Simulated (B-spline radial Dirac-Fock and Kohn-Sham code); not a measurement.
Auger decay of the 1s hole in Bh

System: neutral bohrium in the configuration [Rn] 5f14 6d5 7s2 (predicted ground configuration).

Input file task.json (cfg lists n, l and occupation; rrms is the nuclear radius in fm):

```json
{"items": [{
  "Z": 107,
  "q": 0,
  "cfg": [[1, 0, 2], [2, 0, 2], [2, 1, 6], [3, 0, 2], [3, 1, 6], [3, 2, 10], [4, 0, 2], [4, 1, 6], [4, 2, 10], [4, 3, 14], [5, 0, 2], [5, 1, 6], [5, 2, 10], [5, 3, 14], [6, 0, 2], [6, 1, 6], [6, 2, 5], [7, 0, 2]],
  "A": 270,
  "rrms": 5.9733,
  "do": ["binding", "quiet", "decay"],
  "holes": ["K", "L1", "L2", "L3", "M1", "M2", "M3", "M4", "M5", "N1", "N2", "N3", "N4", "N5", "N6", "N7"]
}]}
```

Run with: `python xray_run.py task.json out`

Level of theory: a relativistic independent-particle model: LDA orbitals of the hole state, radiative multipoles to third order, Auger rates from the Coulomb interaction with a continuum orbital, Dirac-Fock energies; a B-spline atomic structure program. Kinetic energies are configuration averages from the vacuum level; the two-hole energies are estimated from single-hole states. The rates lack the Breit term, which in heavy atoms raises K-L1L1 and K-L1L2.

```
transition  kinetic energy (eV)  width (meV)  share (%)
    K-L1L1             100857.5          354       12.2
    K-L1L2             101898.0          649       22.4
    K-L1L3             110260.6          198        6.8
    K-L2L3             111223.7          399       13.8
    K-L3L3             119565.0         96.6        3.3
    K-L1M1             125888.8          149        5.1
    K-L1M2             126344.8          156        5.4
    K-L2M1             126914.9          109        3.8
    K-L2M3             129411.4         90.7        3.1
    K-L3M2             135676.2         71.2        2.5
```

The listed channels hold 78 % of the non-radiative rate. Summed by principal shells, of 2.90 eV in all: KLL 59.4 %, KLM 25.9 %, KLN 7.2 %, KMM 2.7 %, KLO 2.0 %, KMN 1.5 %.

Values without a named source are computed, but for edge energies of neutral atoms, which are taken from tables.
